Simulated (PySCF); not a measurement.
Isomers of C3H7N3Si, one GFN2-xTB conformer each. Single-point energies are computed at PBE0/pcSseg-1 (PySCF, gas phase, no added dispersion term), electronic only.

Question: Rank them by PBE0/pcSseg-1 energy, lowest first (kcal/mol).
A. `Cc1ncn([SiH3])n1`
B. `CN1N=NC=C1[SiH3]`
C. `CC1=C([SiH3])N=NN1`
D. `Cn1cnnc1[SiH3]`
E. `Cc1ncnn1[SiH3]`

Answer: A (0.0), E (1.6), D (23.8), C (27.6), B (30.9).

As drawn, the highest has an Si–C bond, which the lowest lacks. Neighbours under 2.5 kcal/mol apart (Cc1ncn([SiH3])n1 and Cc1ncnn1[SiH3]) can change places with a better method, another conformer or zero-point energy. GFN2-xTB itself gives, in the same order: 0.8, 0.0, 25.8, 40.2, 36.6. GFN2-xTB puts Cc1ncnn1[SiH3] lowest instead; measured from each level's own lowest isomer, the values differ by up to 12.6 kcal/mol (Cc1[nH]nnc1[SiH3]: 40.2 against 27.6).

Which frontier levels, dipoles and rotational constants go with these structures?

| SMILES | HOMO (eV, PBE0/pcSseg-1) | LUMO (eV) | dipole (D) | A, B, C (MHz) |
| --- | --- | --- | --- | --- |
| Cc1ncn([SiH3])n1 | -7.54 | 0.02 | 2.41 | 6323, 1420, 1184 |
| Cc1ncnn1[SiH3] | -7.49 | 0.04 | 3.20 | 3600, 2143, 1376 |
| Cn1cnnc1[SiH3] | -7.15 | -0.18 | 5.80 | 3624, 1998, 1318 |
| Cc1[nH]nnc1[SiH3] | -7.38 | -0.05 | 4.84 | 3455, 1915, 1260 |
| Cn1nncc1[SiH3] | -7.59 | -0.46 | 4.37 | 3757, 1941, 1310 |

As an exercise, what shares would exp(−E/RT) give at 2000 K from these electronic energies alone (no entropy, no degeneracies)?

RT = 3.974 kcal/mol: Cc1ncn([SiH3])n1 59.7 %, Cc1ncnn1[SiH3] 40.1 %, Cn1cnnc1[SiH3] 0.2 %, Cc1[nH]nnc1[SiH3] 0.1 %, Cn1nncc1[SiH3] under 0.1 %.

Cost: 5 timed runs behind this (PBE0/pcSseg-1 NMR shielding; inputs of 14 atoms) took 15 to 29 s of wall time each (median 21 s), on one thread of Arm Neoverse V2 (where recorded). Some hosts were shared with other jobs.
